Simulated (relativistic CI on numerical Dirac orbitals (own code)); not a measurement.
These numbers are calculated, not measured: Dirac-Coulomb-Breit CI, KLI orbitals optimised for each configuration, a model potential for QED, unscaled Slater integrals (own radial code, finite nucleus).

The strongest absorption lines from the ground level of an ion, among the configurations computed and to levels below about 2070 eV (vacuum wavelength in Å, gf): 9.6625 (0.001), 9.8780 (0.0016), 13.722 (0.58).

Q: Which ion is it?
A. Og96+
B. Rf80+
C. Rf82+
D. Th68+

A: C. Rf82+ has 22 electrons and the ground level 3s²3p⁶3d⁴ ³P0; the strongest line goes to 3s²3p⁵3d⁵ ³D°1. The pattern of lines fixes the number of electrons, and along that sequence the line energies rise steadily with the charge (about as its square where n changes within one kind of shell, about linearly where n is kept but much faster in heavy ions where fine structure, which grows about as Z⁴, sets the gap, and irregularly where shells cross), which fixes Z. Configurations outside the model, such as inner-shell arrays, can give stronger lines. At this charge energies of transitions that change n are usually good to better than 1 %, and those within a shell (Δn = 0) to a few per cent.

LS names give the leading component of a level, which can be under half, so a name can repeat, a term be missing and a line seem to break the LS rules.

Run time: the run behind this took 0.97 s on one thread (processor not recorded).
